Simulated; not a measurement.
Te I, 52 electrons, occupied as [Kr] 4d10 5s1 5p4 5d1 (not the ground configuration).

All-electron calculation, non-relativistic Kohn-Sham, LDA (Slater exchange, Perdew-Wang correlation), spin-unpolarised, spherical densities, point nucleus; relativity is left out, which matters for an element this heavy. Program: a radial shooting solver on a logarithmic mesh with Libxc functionals.

Energy parts (hartree):
part                        energy
total                  -6608.01200
kinetic                 6604.44929
electron-nucleus      -15691.05826
Hartree                 2643.92488
exchange-correlation    -165.32791

Orbitals (lengths in bohr, moments of r in powers of bohr):
orbital,occ.,eigenvalue (hartree),<r>,<r^2>
1s,2,-1116.036,0.02926,0.001145
2s,2,-167.2228,0.1261,0.01867
2p,6,-157.0097,0.1074,0.01402
3s,2,-33.33851,0.3363,0.1290
3p,6,-29.06172,0.3267,0.1236
3d,10,-21.08874,0.2972,0.1045
4s,2,-5.77148,0.7948,0.7141
4p,6,-4.29824,0.8338,0.7929
4d,10,-1.80399,0.9625,1.087
5s,1,-0.67200,2.098,4.978
5p,4,-0.35754,2.509,7.210
6s,0,-0.07016,6.499,48.19
5d,1,-0.02474,6.582,54.74

The highest occupied level is 5d at -0.673 eV. The configuration is held as typed, so some empty levels lie below it. The density falls to 0.001 e/bohr^3 at r = 4.76 bohr. The electron density at the nucleus is 9.891e+04 e/bohr^3. Virial ratio -V/T = 2.00054.

Timing: the calculation behind this took 0.13 s on one thread (processor not recorded).
